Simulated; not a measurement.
Consider the homolysis of the C–S bond: `CSCS[SiH3]` → `[CH2]SC`• + `[SiH3][S]`•.

Program: an electronic-structure code. Geometries: PBE0-D4/def2-TZVP. ΔE: electronic, gas phase. CCSD(T)/CBS is the MP2 limit (def2-TZVPP, def2-QZVPP) plus CCSD(T) − MP2 in def2-TZVPP, frozen cores. This one scheme is used for every species. Functionals use def2-TZVPP. Open shells (•) are unrestricted, without spin–orbit coupling. Each species was taken in one conformer, which may not be the lowest.

| level | ΔE (kJ/mol) |
| --- | --- |
| ωB97M-V | 296.3 |
| r2SCAN | 265.9 |
| RPA@PBE/def2-TZVPP | 271.4 |
| CCSD/def2-SVP | 271.5 |

Q: What does CCSD(T)/CBS give? (An estimate is asked.)

A: Computed: +300.8 kJ/mol. The listed levels differ from it by -4.5, -34.9, -29.4, -29.3 kJ/mol.

Largest T1 diagnostic among the species: 0.018.

At CCSD(T), def2-SVP lies −18.3 kJ/mol from the extrapolated value and def2-TZVPP −14.1 kJ/mol: correlation converges slowly with the basis, and small sets miss more of it in the bonded molecule than in its fragments. The D4 term adds +27.2 kJ/mol with B3LYP and +14.9 kJ/mol with PBE0; it sums over pairs of atoms, weighted by their polarisabilities, and B3LYP, whose exchange is more repulsive, gets the larger term.

B3LYP here is the variant with VWN-RPA as its local correlation; programs differ in this.

CCSD(T)/CBS has its own doubt, a few kJ/mol and more with outer-core shells, so smaller differences from it don't rank the levels.

Wall-clock times of runs on species here (5 to 13 atoms): CCSD(T)/def2-SVP single point (3 runs), 3.4 to 5.5 s each; wB97M-V/def2-TZVPP single point (3 runs), 12 to 38 s each; MP2/def2-QZVPP single point (2 runs), 16 to 45 s each; CCSD(T)/def2-TZVPP single point (3 runs), 38 s to 6.5 min each. They ran on 2 to 4 threads of AMD EPYC 7R13 or Arm Neoverse V1 (where recorded). Some hosts were shared, so the times are rough. The program was a development build.
